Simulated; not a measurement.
The gradient vanishes at this geometry of AsH4 (point group D4h).

```xyz
5

As     0.0000     0.0000     0.0000
H      1.5692     0.0000     0.0000
H      0.0000     1.5692     0.0000
H     -1.5692     0.0000     0.0000
H      0.0000    -1.5692     0.0000
```
Charge 0, spin multiplicity 2.

Is this stationary point a minimum or a saddle point for PBE0-D3(BJ)/def2-TZVP, unrestricted as run? Give the evidence from the Hessian.

First-order saddle, 2033i cm⁻¹. Vibrational wavenumbers (cm⁻¹): 2033i, 257, 1137, 1137, 1430, 1773, 1896, 1896, 2070. The lowest imaginary mode moves mainly H2, H3, H4, H5. Stepping along it and relaxing lowers the energy by 21.7 kcal/mol: the bonds are kept, in a shape that is four-coordinate with largest angles of 145° and 145° (that point against this one: sorted bond angles differing by up to 35°), and the point group is then D2d (first-order saddle, 1213i cm⁻¹). Further pushes lead 19.1 kcal/mol lower still, to a minimum (same bonds, four-coordinate with largest angles of 173° and 96°; C2v). The finite-difference Hessian keeps the D3 coordination weights fixed. At the final point <S²> = 0.76.
